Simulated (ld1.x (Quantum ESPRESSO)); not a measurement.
Pseudopotential generation for Ru: PAW, PBE, scalar-relativistic.

```
Element                 : ruthenium (Ru)
Generator               : ld1.x (Quantum ESPRESSO) 7.5
Type                    : PAW
Functional              : PBE
Relativity              : scalar-relativistic
Frozen core             : [Ar] 3d10
Valence charge          : 16
Reference configuration : 4s2 4p6 4d7 5s1 5p0
Partial waves           : 4s (bound): rcut 1.30, rcutus 1.50 bohr; 5s (bound): rcut 1.30, rcutus 1.50 bohr; 4p (bound): rcut 2.00, rcutus 2.20 bohr; 5p (bound, empty): rcut 2.00, rcutus 2.20 bohr; 4d (bound): rcut 2.10, rcutus 2.35 bohr; 4d channel at 4.9 Ry: rcut 2.10, rcutus 2.35 bohr; 4f channel at -0.05 Ry: rcut 1.50, rcutus 1.80 bohr
Local potential         : all-electron potential smoothed inside 1.40 bohr (lloc = -1)
Core correction         : Bessel-smoothed model core, default radius (core density twice the valence density)
Augmentation charge     : BESSEL, radius 1.30 bohr
```

Problem. Is the overlap operator S = 1 + Σ q|β⟩⟨β| positive definite (Bessel basis up to 400 Ry)?

Solution. No: its lowest eigenvalue is -0.560, in the p channel, so the generalised eigenproblem breaks down once the basis is large enough.

Its largest configuration-test error is +21 meV (4s2 4p6 4d6 5s0 5p0). Test run stopped at test 3 of 7 (negative rho).

The ghost test of this file was not conclusive. Its overlap operator is not positive definite in a basis up to 400 Ry (lowest eigenvalue s -0.01, p -0.56), so the file is unfit for use: the generalised eigenproblem breaks down once the basis is large enough, and its test numbers describe a broken file.

The calculation behind this took 2.3 s of wall time on one thread (processor not recorded).
